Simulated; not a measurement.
U11+, configuration [Hg] 6p1. Method: scalar-relativistic Kohn-Sham, exchange-only LDA, spin-polarised, spherical densities, point nucleus; open shells are filled with parallel spins first (spin-orbit coupling, left out, can overturn this in heavy ions); computed with a radial shooting solver on a logarithmic mesh with Libxc functionals. Some entries of the table are withheld. Estimate them.

orbital,occ.,eigenvalue (Ry),<r> (bohr),<1/r> (bohr^-1)
1s up,1,-8539.605,0.01364,123.0
1s down,1,-8539.600,0.01364,123.0
2s up,1,-1606.514,0.05730,28.96
2s down,1,-1606.511,0.05730,28.96
2p up,3,-1336.307,0.05341,24.15
2p down,3,-1336.303,0.05341,24.15
3s up,1,-414.5768,0.1479,10.67
3s down,1,-414.5734,0.1479,10.67
3p up,3,-339.6187,0.1522,9.316
3p down,3,-339.6150,0.1522,9.316
3d up,5,-274.7251,0.1384,8.646
3d down,5,-274.7217,0.1384,8.646
4s up,1,-114.4464,0.3202,4.658
4s down,1,-114.4412,0.3202,4.658
4p up,3,-89.95706,0.3450,4.093
4p down,3,-89.95148,0.3450,4.093
4d up,5,-65.38265,0.3579,3.699
4d down,5,-65.37663,0.3579,3.699
4f up,7,-39.33184,0.3539,3.358
4f down,7,-39.32571,0.3539,3.358
5s up,1,-34.50805,0.6628,2.114
5s down,1,-34.49454,0.6627,2.115
5p up,3,-26.82950,0.7431,1.831
5p down,3,-26.81316,0.7427,1.832
5d up,5,-18.70423,0.8572,1.543
5d down,5,-18.67703,0.8554,1.546
6s up,1,(1),1.321,1.012
6s down,1,(2),1.316,1.018
6p up,1,-11.50765,1.496,0.8826
6p down,0,-11.37921,1.493,0.8860
5f up,0,-10.99787,1.105,(3)
5f down,0,-10.93395,1.098,(4)
7s up,0,-7.55732,(5),0.5913
7s down,0,-7.45905,(6),0.5859

Answer. 
(1) 6s up eigenvalue (Ry): -13.92092
(2) 6s down eigenvalue (Ry): -13.81390
(3) 5f up <1/r> (bohr^-1): 1.156
(4) 5f down <1/r> (bohr^-1): 1.165
(5) 7s up <r> (bohr): 2.270
(6) 7s down <r> (bohr): 2.285

The run behind this took 0.54 s of wall time on one thread (processor not recorded).
